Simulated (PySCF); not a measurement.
## Electron attachment to 3-(trifluoromethyl)benzonitrile

Parent: 3-(trifluoromethyl)benzonitrile, `N#Cc1cccc(C(F)(F)F)c1` (C8H4F3N). Coordinates in Å; atoms count from 1 in this order:
```
N     3.3420   -1.9735   -1.2936
C     2.4950   -1.2964   -0.8849
C     1.4494   -0.4580   -0.3773
C     1.7566    0.8041    0.1496
C     0.7377    1.6123    0.6441
C    -0.5827    1.1717    0.6167
C    -0.8855   -0.0873    0.0916
C    -2.3256   -0.5266    0.0245
F    -2.4425   -1.8447   -0.1501
F    -2.9635    0.0669   -0.9947
F    -2.9899   -0.2050    1.1406
C     0.1217   -0.9065   -0.4071
H     2.7945    1.1414    0.1692
H     0.9755    2.5945    1.0570
H    -1.3826    1.8038    1.0078
H    -0.1141   -1.8900   -0.8155
```

These are calculated values, ωB97X-D3(BJ)/ma-def2-SVP in PySCF (grid level 2) at geometries from PBE0-D3(BJ)/ma-def2-SVP. The prefix ma- adds one diffuse s and one diffuse p function on all atoms but H. Thermal corrections: GFN2-xTB frequencies, unscaled, ideal gas at 298.15 K and 1 bar, quasi-RRHO entropy. These were taken at the GFN2-xTB minima.

Frontier levels of the parent: HOMO -10.56 eV, LUMO -0.25 eV.

Reduction to the radical anion:
- Vertical electron affinity (electronic): 0.47 eV
- Adiabatic electron affinity (with zero-point energy): 0.81 eV
- Adiabatic, electronic part: 0.71 eV
- Vertical gap at the product's structure: 0.93 eV
- Inner reorganisation energy (four-point): 464 meV
- Relaxation of product / of parent: 240 / 223 meV
- ⟨S²⟩ of the product: 0.776
- Largest spin populations: C6 0.43, C4 0.27, C3 0.23, N1 0.18
- Largest changes of atomic charge: N1 -0.19, C6 -0.18, C3 -0.14, C4 -0.11
- Distances that move most (Å): C3–C4 1.402 → 1.454; C6–C7 1.397 → 1.439; C2–C3 1.433 → 1.402; C7–C8 1.507 → 1.480
- Potential in dichloromethane: 2.37 V absolute (solvation -28 → -175 kJ/mol)

Solvents are IEF-PCM continua (electrostatics only, gas-phase structures); absolute potentials refer to an electron at rest in vacuum.

Measured values (NIST Chemistry WebBook, evaluated or the median of agreeing entries): adiabatic electron affinity 0.67 eV (computed 0.81, difference 0.14).

Known limits: ma-def2-SVP is a small basis, whose errors can reach tens of kJ/mol.

Structures, frequencies and single points took 19 min of wall time on 1 thread of Arm Neoverse V1 (shared host), launched as `OMP_NUM_THREADS=1 python redox_run.py task.json out`.
